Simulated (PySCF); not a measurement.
Species: C3H5F3O.
Atom-mapped SMILES: `[CH3:1][O:2][C@H:3]([F:4])[CH:5]([F:6])[F:7]` (hydrogens: H8, H9, H10 on C1; H11 on C3; H12 on C5)

A GFN2-xTB structure was refined with PBE0-D3(BJ)/def2-SVP geometry optimisation, gas phase (PySCF). Its GFN2-xTB values:

```
 coordinate  GFN2-xTB
      C1–O2   1.452 Å
      C1–H8   1.080 Å
      O2–C3   1.363 Å
      C3–F4   1.384 Å
      C3–C5   1.526 Å
     C3–H11   1.122 Å
      C5–F6   1.360 Å
      C5–F7   1.343 Å
     C5–H12   1.082 Å
   C1–O2–C3    114.6°
   O2–C3–F4    109.1°
   O2–C3–C5    111.0°
   C3–C5–F6    109.7°
   C3–C5–F7    111.8°
   F4–C3–C5    109.6°
   F6–C5–F7    105.9°
C1–O2–C3–F4      -68°
O2–C3–C5–F6     -106°
```

Q: How do these coordinates change at the PBE0-D3(BJ)/def2-SVP level?

A: 
```csv
coordinate,PBE0-D3(BJ)/def2-SVP (Å or °),change
C1–O2,1.407,-0.045
C5–H12,1.104,+0.022
C1–H8,1.102,+0.022
C5–F6,1.347,-0.013
C3–H11,1.110,-0.012
O2–C3,1.353,-0.010
C3–F4,1.376,-0.008
C3–C5,1.521,-0.005
C5–F7,1.340,-0.003
F6–C5–F7,108.8,+2.9
O2–C3–F4,111.5,+2.4
F4–C3–C5,107.6,-2.0
O2–C3–C5,109.3,-1.7
C3–C5–F7,110.5,-1.3
C3–C5–F6,109.0,-0.7
C1–O2–C3,114.8,+0.2
O2–C3–C5–F6,-70,+36
C1–O2–C3–F4,-71,-3
```

The energy falls by 15.8 kJ/mol over 12 energy and gradient evaluations, the largest force component goes from 0.0310 to 2.8e-04 Eh/bohr, and the atoms move by 0.321 Å rms after alignment. The bond that changes most is C1–O2 (methoxy carbon to ether oxygen), which shortens by 0.045 Å. Bonds longer at the end by more than 0.005 Å: 4 of 11; shorter: 6. Among the dihedrals that turn most is O2–C3–C5–F7, from 11° to 50°. Rotational constants go from 4108, 1745, 1569 to 3958, 1914, 1636 MHz.

The run used 123 basis functions and 79 SCF cycles in all. Hardware: an Arm Neoverse V2 with one thread, shared host with 192 logical CPUs at a one-minute load of 37. Cost: 56 s of wall time, 0.51 GiB resident at most.

Not checked by PBE0-D3(BJ)/def2-SVP frequencies. The numbers are those of one conformer.
